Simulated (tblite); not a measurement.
Compound: C5H9ClF2O2S.
Atom-mapped SMILES: `[CH3:1][CH2:2][C@@H:3]([F:4])[C@@:5]([CH3:6])([F:7])[S:8](=[O:9])(=[O:10])[Cl:11]` (hydrogens: H12, H13, H14 on C1; H15, H16 on C2; H17 on C3; H18, H19, H20 on C6)

Geometry (GFN2-xTB, Å), atoms numbered from 1 in this order:
```xyz
20
C5H9ClF2O2S angstrom
C      2.7960    0.1829    0.7026
C      1.5198   -0.5472    0.3014
C      0.4151    0.4394   -0.0592
F      0.7644    1.1188   -1.2126
C     -0.9439   -0.2260   -0.2708
C     -1.9512    0.5749   -1.0476
F     -0.8288   -1.4988   -0.7447
S     -1.6091   -0.4481    1.4449
O     -1.8475    0.8445    2.0011
O     -0.8266   -1.3753    2.1912
Cl    -3.4070   -1.3080    1.1268
H      3.1165    0.8513   -0.0932
H      2.6340    0.7673    1.6053
H      3.5889   -0.5345    0.8926
H      1.1669   -1.1767    1.1180
H      1.7091   -1.1795   -0.5683
H      0.2904    1.2094    0.7141
H     -1.5259    0.9044   -1.9951
H     -2.2341    1.4444   -0.4587
H     -2.8322   -0.0325   -1.2449
```

Calculated harmonic vibrations of the isolated species, GFN2-xTB (tblite), most abundant isotopes, no scaling. The method is semi-empirical: single wavenumbers can be off by several per cent or more. One conformer, not necessarily the lowest.

Harmonic wavenumbers (cm⁻¹): 32.0, 68.2, 73.1, 124.3, 155.3, 166.2, 184.2, 187.2, 224.4, 260.0, 282.4, 287.8, 311.0, 320.3, 334.4, 386.4, 461.4, 490.5, 526.2, 545.4, 744.0, 806.1, 835.7, 924.1, 972.6, 994.9, 1067.8, 1087.9, 1110.0, 1126.5, 1147.7, 1171.4, 1197.2, 1242.5, 1262.6, 1285.3, 1296.5, 1343.9, 1391.5, 1414.3, 1446.5, 1454.0, 1459.6, 1494.5, 1495.5, 2920.4, 2998.8, 3023.1, 3026.1, 3042.8, 3043.0, 3047.8, 3049.2, 3059.0.

A = 1428, B = 598.7, C = 532.7 MHz; mass 205.998 u (most abundant isotopes); point group C1, symmetry number 1.

Problem. Zero-point energy?

Solution. Half the sum of the wavenumbers: 31202 cm⁻¹ = 89.21 kcal/mol.

Problem. What is S at 298.15 K and 1 bar for an ideal gas of classical rigid rotors and harmonic oscillators?

Solution. Translation 41.90, rotation 30.94, vibration 42.34: S = 115.2 cal/(mol K).

Problem. And Cp and H(298.15 K) − H(0)?

Solution. Cp = 48.04 cal/(mol K), of which vibrations give 40.09 (their classical limit is 54 R = 107.3); H(298.15 K) − H(0) = 8.93 kcal/mol without the zero-point energy, 6.56 from vibrations.

Problem. Which modes carry the vibrational entropy at 298.15 K?

Solution. 32.0 cm⁻¹: 5.70; 68.2 cm⁻¹: 4.20; 73.1 cm⁻¹: 4.07; 124.3 cm⁻¹: 3.03; 155.3 cm⁻¹: 2.61; 166.2 cm⁻¹: 2.48 cal/(mol K); the other 48 give 20.25 together.

Problem. What must be added to the electronic energy to get the Gibbs energy at 298.15 K and 1 bar?

Solution. ZPE + [H(298.15 K) − H(0)] − T·S = 89.21 + 8.93 − 34.34 = 63.80 kcal/mol.

Problem. How do the functions run with temperature in this model?

Solution. 
```tsv
T (K)	S (cal/(mol K))	Cp (cal/(mol K))	H − H(0) (kcal/mol)	G − H(0) (kcal/mol)	ln q(vib)
50	63.3	15.1	0.55	-2.62	0.85
100	76.7	24.5	1.54	-6.13	2.57
373.15	126.8	55.4	12.81	-34.49	12.96
500	144.5	66.2	20.55	-51.72	17.33
750	174.4	81.1	39.11	-91.72	25.20
1000	199.1	90.5	60.64	-138.51	32.21
```

q(vib) and H(0) count from the zero-point level.

Hindered rotation and anharmonicity are outside this model. Other conformers, if any are populated, would add a mixing term that is left out. The structure is chiral; the term R ln 2 for an equal mix with its mirror image is left out.

Run time: the GFN2-xTB harmonic vibrations run behind this (20 atoms in its input) took 0.89 s of wall time on one thread of Arm Neoverse V2. The host was shared, so the time is rough.
